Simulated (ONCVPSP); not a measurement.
# No, ONCV: configuration errors across variants

| Property | Result |
| --- | --- |
| Element | No (Z = 102) |
| Generator | ONCVPSP 4.0.1 |
| Type | optimised norm-conserving Vanderbilt (ONCV) |
| Functional | PBE |
| Relativity | fully relativistic |
| Frozen core | [Xe] 4f14 5d10 |
| Valence charge | 24 |
| Reference configuration | 5f14 6s2 6p6 7s2 |
| Partial waves | 6s+7s: rc 2.20 bohr, ncon 3, nbas 6, qcut 4.2 1/bohr, 2 projectors; 6p: rc 2.25 bohr, ncon 4, nbas 8, qcut 6.5 1/bohr, 1 projector; d scattering state at 0.4 Ha: rc 1.85 bohr, ncon 5, nbas 10, qcut 5.3 1/bohr, 1 projector; 5f: rc 1.30 bohr, ncon 4, nbas 8, qcut 13 1/bohr, 3 projectors, debl 1.8 Ha |
| Local potential | polynomial inside 1.10 bohr (lpopt 4, dvloc0 3 Ha) |
| Core correction | Teter function, fcfact 2.5, rcfact 1.4 |

Open shells are filled in proportion to 2j + 1.

In the d channel the program set the typed energies aside and used 0.050 Ha (j = l + 1/2; the other j can differ).

All-electron excitation energies from the reference (eV): (1) 5f14 6s2 6p6 7s1 6.913; (2) 5f14 6s2 6p6 7s0 19.873; (3) 5f13 6s2 6p6 7s0 48.195.

Errors AE − PS in meV (a dash: test not solved or not reliable):

| change | (1) | (2) | (3) | bound ghosts | GHOST(+) flags above zero |
| --- | --- | --- | --- | --- | --- |
| base | +1.0 | +1.7 | +74 | none | s, p3/2 |
| s: qcut 2.8; p: qcut 4.4; d: qcut 3.6; f: qcut 8.7 | +1.2 | +1.6 | +118 | none | s, f7/2, f5/2 |
| s: qcut 3.1; p: qcut 4.8; d: qcut 3.9; f: qcut 9.6 | +1.1 | +1.6 | +112 | none | s, f7/2, f5/2 |
| s: qcut 3.6; p: qcut 5.5; d: qcut 4.5; f: qcut 11 | +1.1 | +1.6 | +97 | none | s |
| s: qcut 3.9; p: qcut 6; d: qcut 4.9; f: qcut 12 | +1.1 | +1.6 | +85 | none | s, p3/2 |
| s: qcut 4.5; p: qcut 6.9; d: qcut 5.7; f: qcut 13.9 | +1.0 | +1.7 | +66 | none | s, p3/2 |
| s: qcut 4.9; p: qcut 7.6; d: qcut 6.2; f: qcut 15.2 | +0.9 | +1.8 | +52 | none | s, p3/2 |
| s: qcut 5.6; p: qcut 8.6; d: qcut 7; f: qcut 17.2 | +0.9 | +2.0 | +5.3 | none | s |
| s: qcut 6; p: qcut 9.2; d: qcut 7.5; f: qcut 18.5 | +0.9 | +2.2 | +6.7 | none | s |

(1) Give the same row for: s: qcut 5.3; p: qcut 8.2; d: qcut 6.7; f: qcut 16.4.

Results:

(1) +0.9, +1.9, +31; bound ghosts: none; GHOST(+) flags above zero: s.

Run times: 10 timed runs behind this took 8.3 to 9.2 s of wall time each (median 8.7 s), on one thread (processor not recorded).
